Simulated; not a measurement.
Calculated with an electronic-structure code (gas phase, PBE0-D4/def2-TZVP geometries, no zero-point term in ΔE). CCSD(T)/CBS is the MP2 limit (def2-TZVPP, def2-QZVPP) plus CCSD(T) − MP2 in def2-TZVPP, frozen cores. This one scheme is used for every species. DFT in def2-TZVPP. def2 core potentials past Kr. For Ga, Te outer-core shells are correlated without core-valence functions, which leaves a few kJ/mol of doubt a bond. Scalar relativity is left out up to krypton. One conformer a species, not always the lowest.

Reaction (redistribution): `[CH3][GaH][CH3]` + `NB(F)[TeH]` → `[CH3][Ga]([CH3])[TeH]` + `NBF`

CCSD(T)/CBS gives -1.02 eV.

Task: Another level gave -1.03 eV. Which?
A. BHLYP/def2-TZVPP
B. B97M-V/def2-TZVPP
C. PBE0-D4/def2-TZVPP
D. LC-ωPBE/def2-TZVPP

Result: A. BHLYP -1.03, PBE0-D4 -0.99, LC-ωPBE -0.91, B97M-V -0.85 eV.

Largest T1 diagnostic among the species: 0.012.

From BLYP to BHLYP (50 % exact exchange), in def2-TZVPP and without D4, ΔE moves by −0.04 eV. Leaving LDA and LC-ωPBE aside and taking each functional with its dispersion term where it has one, the values, not all of them listed here, spread over 0.22 eV, from BHLYP-D4 to B97M-V. LDA lies +0.04 eV from PBE without D4.

CCSD(T)/CBS has its own doubt, a few kJ/mol and more with outer-core shells, so smaller differences from it don't rank the levels.

Wall-clock times of runs on species here (6 to 11 atoms): PBE0-D4/def2-TZVPP single point (4 runs), 0.45 to 4.3 s each on 2 to 4 threads; CCSD(T)/def2-QZVPP single point, 2.8 min on 2 threads. The processor was Arm Neoverse V2 (where recorded). Some hosts were shared, so the times are rough. The program was a development build.
